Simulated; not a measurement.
Ac4+, configuration [Hg] 6p5.

All-electron calculation, Dirac Kohn-Sham, PBE, spin-unpolarised, spherical densities, finite nucleus; open shells are shared between the two j in proportion to 2j + 1; Fermi nuclear charge, rms radius 5.6697 fm. Program: a radial shooting solver on a logarithmic mesh with Libxc functionals.

Energy parts (eV):
part                       energy
total                  -701249.86
kinetic                 843518.54
electron-nucleus      -1793085.00
Hartree                 260542.49
exchange-correlation    -12225.89

Orbitals (lengths in bohr, moments of r in powers of bohr; r(max) is where P^2 peaks):
orbital,occ.,eigenvalue (eV),r(max),<r>,<1/r>
1s1/2,2,-106792.7,0.008617,0.01434,115.6
2s1/2,2,-19724.58,0.05105,0.05946,29.03
2p1/2,2,-19015.76,0.03672,0.04833,29.00
2p3/2,4,-15766.28,0.04527,0.05815,21.93
3s1/2,2,-4944.356,0.1439,0.1547,10.60
3p1/2,2,-4618.980,0.1334,0.1455,10.51
3p3/2,4,-3877.024,0.1504,0.1632,8.649
3d3/2,4,-3349.687,0.1160,0.1410,8.552
3d5/2,6,-3196.586,0.1206,0.1463,8.163
4s1/2,2,-1254.753,0.3210,0.3376,4.534
4p1/2,2,-1109.031,0.3172,0.3365,4.426
4p3/2,4,-918.9691,0.3507,0.3723,3.785
4d3/2,4,-683.5026,0.3393,0.3709,3.600
4d5/2,6,-648.2567,0.3491,0.3819,3.464
4f5/2,6,-339.7318,0.2999,0.3760,3.181
4f7/2,8,-330.8534,0.3043,0.3816,3.129
5s1/2,2,-296.4100,0.6752,0.7149,1.981
5p1/2,2,-241.4562,0.6977,0.7476,1.869
5p3/2,4,-198.7763,0.7697,0.8272,1.635
5d3/2,4,-118.3165,0.8432,0.9421,1.406
5d5/2,6,-112.1079,0.8676,0.9710,1.357
6s1/2,2,-73.8713,1.455,1.571,0.8424
6p1/2,1.66667,-57.9910,1.589,1.738,0.7530
6p3/2,3.33333,-50.4530,1.763,1.926,0.6683

The highest occupied level is 6p3/2 at -50.453 eV. The density falls to 0.001 e/bohr^3 at r = 3.54 bohr. For comparison, the ionisation energy in NIST's Atomic Spectra Database is 55 eV (theoretical). In exact Kohn-Sham theory the highest level is minus the ionisation energy, but local and semilocal functionals leave it too shallow, through self-interaction and a potential that decays too fast; potentials with the right tail come closer.

Beside tabulated values, note that spin-unpolarised runs miss the spin-polarisation part of the exchange energy of open shells.

Cost: the run behind this took 0.23 s of wall time on one thread (processor not recorded).
